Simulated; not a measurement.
A set of 12 reactions (hydrogenolysis), with CCSD(T)/CBS values in kJ/mol:

| reaction | ΔE |
| --- | --- |
| `C=NC[TeH]` + H₂ → `C=NC` + H₂Te | -46.8 |
| `[F][Al]1[SiH2]C[SiH2]1` + H₂ → `C1[SiH2][AlH][SiH2]1` + H–F | 168.2 |
| `[SiH3]N[AsH2]` + H₂ → `[AsH3]` + `N[SiH3]` | -49.3 |
| `N/[C]([AlH2])=C\C=O` + H₂ → `C=[C](N)[AlH2]` + `C=O` | -4.1 |
| `O[SiH](F)N[Si](O)(F)F` + H₂ → `O[SiH2]N[Si](O)(F)F` + H–F | 143.4 |
| `CC1=C(O)N1` + H₂ → `CC1=CN1` + H₂O | -88.9 |
| `C[O][Mg][CH3]` + H₂ → `C[O][MgH]` + CH₄ | -32.5 |
| `BO[C](=C)[GeH3]` + H₂ → `BOC=C` + GeH₄ | -36.5 |
| `BC1(O)CC1` + H₂ → `BC1CC1` + H₂O | -104.9 |
| `[OH][Al]1[CH2][CH]1F` + H₂ → `F[CH]1[CH2][AlH]1` + H₂O | 107.1 |
| `F/C=C(/Cl)Br` + H₂ → `C=C(Cl)Br` + H–F | -119.3 |
| `C[CH2][Al]([F])[F]` + H₂ → `[CH3][Al]([F])[F]` + CH₄ | -86.3 |

Gas-phase electronic energies from the program, PBE0-D4/def2-TZVP geometries. CCSD(T)/CBS adds triple-zeta CCSD(T) − MP2 to the extrapolated MP2 energy (def2 sets, frozen cores). This one scheme is used for every species. Double bonds are as drawn, so ΔE can hold a change between cis and trans. DFT in def2-TZVPP. B3LYP here is the variant with VWN-RPA as its local correlation; programs differ in this. def2 core potentials past Kr. For As, Br, Ge, Mg, Te outer-core shells are correlated without core-valence functions, which leaves a few kJ/mol of doubt a bond. Scalar relativity is left out up to krypton. One conformer a species, not always the lowest.

**Question.** Give the mean, mean absolute and largest difference (level minus CCSD(T)/CBS, kJ/mol) for: PBE-D4, r2SCAN-D4, B3LYP-D4, ωB97X-V, ωB97M-V, PBE, r2SCAN, B3LYP, MP2/def2-TZVPP, SCS-MP2/def2-TZVPP, CCSD(T)/def2-TZVPP, HF/def2-QZVPP, SCS-MP2/def2-QZVPP, MP2/CBS(def2). (An estimate is asked.)

**Answer.** Computed: 
```csv
level,mean,mean absolute,largest
PBE-D4,7.0,10.0,26.0
r2SCAN-D4,7.3,9.9,21.8
B3LYP-D4,2.9,6.7,16.4
ωB97X-V,0.3,6.4,16.8
ωB97M-V,1.1,5.8,13.8
PBE,3.2,10.1,23.6
r2SCAN,6.2,10.2,21.1
B3LYP,-3.3,9.1,-21.3
MP2/def2-TZVPP,4.2,4.5,9.0
SCS-MP2/def2-TZVPP,0.2,3.2,-6.3
CCSD(T)/def2-TZVPP,-0.7,3.0,-7.5
HF/def2-QZVPP,-19.2,20.1,-44.6
SCS-MP2/def2-QZVPP,0.5,2.5,4.9
MP2/CBS(def2),4.9,5.8,12.5
```

The largest T1 diagnostic in the set is 0.016, for `N/[C]([AlH2])=C\C=O` (customary mark 0.02).

CCSD(T)/CBS is a level of theory with its own doubt, and the functionals carry their triple-zeta basis error, so these figures describe this set and don't rank the functionals.

Wall-clock times of runs on species here (2 to 12 atoms): PBE-D4/def2-TZVPP single point (32 runs), 0.1 to 11 s each on 2 to 4 threads, plus one NVIDIA H100 GPU for 2 of the runs; B97M-V/def2-TZVPP single point (25 runs), 0.15 to 22 s each on 2 to 4 threads; wB97M-V/def2-TZVPP single point (32 runs), 0.15 to 27 s each on 2 to 4 threads, plus one NVIDIA H100 GPU for 2 of the runs; PBE0-D4/def2-TZVP vibrational analysis (25 runs), 0.15 s to 5.2 min each on 2 to 4 threads. They ran on various AMD EPYC, Arm Neoverse and Intel Xeon processors (where recorded). Some hosts and some GPUs were shared, so the times are rough. The program was a development build.
